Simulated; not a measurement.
Consider the cleavage of the Si–Si bond: `C[SiH]([SiH3])CF` + `[CH3][AlH][SH]` → `[CH3][AlH][S][SiH3]` + `C[SiH2]CF`.

Computed with an electronic-structure code on PBE0-D4/def2-TZVP structures; ΔE is electronic, products minus reactants. CBS: MP2 limit from def2 TZ/QZ plus the TZ coupled-cluster correction, frozen cores. This one scheme is used for every species. One conformer a species, not always the lowest.

```tsv
species	CCSD(T)/def2-TZVPP energy (Eh)
`C[SiH]([SiH3])CF`	-759.32043
`[CH3][AlH][SH]`	-680.81577
`[CH3][AlH][S][SiH3]`	-971.09248
`C[SiH2]CF`	-469.06599
```

Problem. Work out ΔE.

Solution. ΔE = (-971.09248) + (-469.06599) − (-759.32043) − (-680.81577) = -0.02227 Eh = -58.5 kJ/mol. CCSD(T)/CBS gives -61.6 kJ/mol.

Largest T1 diagnostic among the species: 0.012.

From PBE to PBE0 (25 % exact exchange), in def2-TZVPP and without D4, ΔE moves by −5.3 kJ/mol.

Wall-clock times of runs on species here: PBE0-D4/def2-TZVP vibrational analysis (2 runs), 2.4 to 3.1 min each. They ran on 2 threads of Arm Neoverse V1 (where recorded). Some shared hosts; development build.
